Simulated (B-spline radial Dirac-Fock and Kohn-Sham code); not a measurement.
## Kohn-Sham estimates against Dirac-Fock for the levels of Am¹¹⁺

System: Am¹¹⁺, [Xe] 4f14 5d10 5f2 6s2 6p2.

The density-functional columns are spherical, spin-unpolarised Dirac-Kohn-Sham results without Breit or QED terms: −ε is minus the orbital energy of the initial state and ΔSCF the difference of two total energies. The reference in the last column comes from relaxed Dirac-Fock hole states (ΔSCF) with Breit and QED corrections and a finite nucleus. All numbers are from a B-spline atomic structure program, in eV; a selection of levels is shown. The Kohn-Sham columns are given as differences from the reference. For the 1s level of heavy atoms much of the gap between ΔSCF and the reference is the Breit and QED part, -824.5 eV here; for other levels the error of the functional can be larger.

```
level  LDA −ε − DF  LDA ΔSCF − DF  Dirac-Fock
   1s         +5.5         +823.8    125162.1
   2s       -191.4          -28.6     24006.0
2p1/2       -111.8         +101.2     23143.0
2p3/2       -160.7           +2.1     18702.6
   3s       -125.6          -72.3      6333.8
3p1/2        -99.3          -41.6      5942.9
3p3/2       -101.8          -52.2      4902.4
3d3/2        -76.6          -17.6      4292.6
3d5/2        -79.9          -23.6      4088.0
   4s        -77.2          -50.7      1819.7
4p1/2        -65.8          -39.2      1641.1
4p3/2        -64.3          -40.0      1362.6
4d3/2        -49.2          -24.6      1079.4
4d5/2        -49.0          -25.0      1028.7
4f5/2        -27.1           -2.1       653.9
4f7/2        -27.5           -2.8       640.8
   5s        -31.8          -16.4       559.4
5p1/2        -25.1          -10.2       485.3
5p3/2        -26.0          -12.2       416.2
5d3/2        -13.6           -0.6       303.3
5d5/2        -13.7           -1.1       292.5
   5f         -8.0           +2.8       172.9
   6s         -5.7           +3.3       211.3
   6p         -5.7           +2.3       175.2
```

Values without a named source are computed, but for edge energies of neutral atoms, which are taken from tables.
